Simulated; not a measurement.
Computed with an electronic-structure code on PBE0-D4/def2-TZVP structures; ΔE is electronic, products minus reactants. CCSD(T)/CBS is the MP2 limit (def2-TZVPP, def2-QZVPP) plus CCSD(T) − MP2 in def2-TZVPP, frozen cores. This one scheme is used for every species. Functionals use def2-TZVPP. B3LYP here is the variant with VWN-RPA as its local correlation; programs differ in this. For Ge outer-core shells are correlated without core-valence functions, which leaves a few kJ/mol of doubt a bond. Scalar relativity is left out up to krypton. Each species was taken in one conformer, which may not be the lowest.

`N#[C][GeH2][SH]` + `CC#N` → `N#CCC#N` + `[SH][GeH3]`  (formal exchange of groups at a C–Ge bond)

`N#[C][GeH2][SH]`:

Cartesian coordinates in Å:
```
N 0.950 -1.471 2.019
C 0.400 -0.770 1.290
Ge -0.491 0.413 0.053
S -0.133 -0.284 -2.008
H 0.084 1.807 0.309
H -1.991 0.310 0.314
H 1.181 -0.005 -1.978
```

`CC#N`:

Cartesian coordinates in Å:
```
C -0.477 -0.006 -0.100
C 0.941 0.012 0.198
N 2.066 0.026 0.434
H -0.986 -0.725 0.543
H -0.907 0.982 0.066
H -0.637 -0.289 -1.141
```

`N#CCC#N`:

```xyz
7

N     0.588    2.305   -0.228
C     0.469    1.171   -0.098
C     0.352   -0.272    0.071
C    -1.026   -0.741   -0.014
N    -2.101   -1.136   -0.077
H     0.768   -0.554    1.043
H     0.950   -0.773   -0.697
```

`[SH][GeH3]`:

```xyz
6

S     0.200   -1.652   -0.443
Ge   -0.195    0.511   -0.104
H     0.878   -1.818    0.704
H     1.127    1.286    0.002
H    -1.021    0.711    1.176
H    -0.989    0.962   -1.335
```

| level | ΔE (kJ/mol) |
| --- | --- |
| B3LYP-D4 | 68.8 |
| r2SCANh-D4 | 69.7 |
| HF/def2-TZVPP | 73.5 |
| HF/CBS(def2) | 72.4 |

What does CCSD(T)/CBS give? (Best estimate.)

The calculation gave: +72.4 kJ/mol. The listed levels differ from it by -3.6, -2.7, 1.1, 0.0 kJ/mol.

Largest T1 diagnostic among the species: 0.014.

At CCSD(T), def2-SVP lies −11.2 kJ/mol from the extrapolated value and def2-TZVPP +1.5 kJ/mol. Leaving LDA and LC-ωPBE aside and taking each functional with its dispersion term where it has one, the values, not all of them listed here, spread over 7.7 kJ/mol, from PBE-D4 to BHLYP-D4. LDA lies −8.0 kJ/mol from PBE without D4.

CCSD(T)/CBS has its own doubt, a few kJ/mol and more with outer-core shells, so smaller differences from it don't rank the levels.

Wall-clock times of runs on species here (6 to 7 atoms): LC-wPBE/def2-TZVPP single point (3 runs), 0.6 to 1.7 s each; CCSD(T)/def2-SVP single point (4 runs), 0.4 to 2.6 s each; BHLYP-D4/def2-TZVPP single point (4 runs), 0.5 to 2 s each; MP2/def2-QZVPP single point (3 runs), 7.5 to 13 s each; CCSD(T)/def2-TZVPP single point (4 runs), 3.1 to 30 s each; PBE0-D4/def2-TZVP vibrational analysis (4 runs), 12 to 61 s each. They ran on 2 to 4 threads of various Arm Neoverse and Intel Xeon processors (where recorded). Some hosts were shared, so the times are rough. The program was a development build.
